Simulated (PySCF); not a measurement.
## Radial density of U⁶²⁺ (uranium, charge +62)

M06, [Ar] 3d10 4s2, closed-shell 1S. Computed with PySCF 2.14 in an even-tempered Gaussian basis (17 s from 10 bohr⁻², ratio 2.5; 11 p from 13 bohr⁻², ratio 2.5; 7 d from 23 bohr⁻², ratio 2.5; 4 f from 58 bohr⁻², ratio 2.7; 4 g from 87 bohr⁻², ratio 2.7), with the non-relativistic Hamiltonian (point nucleus).

```json
{"r (bohr)": "0.000266", "4πr²ρ (e/bohr)": "0.4754"}
{"r (bohr)": "0.000447", "4πr²ρ (e/bohr)": "1.301"}
{"r (bohr)": "0.000751", "4πr²ρ (e/bohr)": "3.481"}
{"r (bohr)": "0.00126", "4πr²ρ (e/bohr)": "8.963"}
{"r (bohr)": "0.00213", "4πr²ρ (e/bohr)": "21.65"}
{"r (bohr)": "0.00358", "4πr²ρ (e/bohr)": "46.95"}
{"r (bohr)": "0.00601", "4πr²ρ (e/bohr)": "85.12"}
{"r (bohr)": "0.0101", "4πr²ρ (e/bohr)": "116.2"}
{"r (bohr)": "0.0170", "4πr²ρ (e/bohr)": "112.5"}
{"r (bohr)": "0.0286", "4πr²ρ (e/bohr)": "119.5"}
{"r (bohr)": "0.0481", "4πr²ρ (e/bohr)": "165.4"}
{"r (bohr)": "0.0810", "4πr²ρ (e/bohr)": "131.9"}
{"r (bohr)": "0.136", "4πr²ρ (e/bohr)": "142.8"}
{"r (bohr)": "0.229", "4πr²ρ (e/bohr)": "41.55"}
{"r (bohr)": "0.385", "4πr²ρ (e/bohr)": "7.465"}
{"r (bohr)": "0.648", "4πr²ρ (e/bohr)": "0.1136"}
```

A non-relativistic calculation at this Z misses sizeable relativistic shifts. Spin-orbit coupling, which splits the p, d and f shells strongly at this Z, is absent.
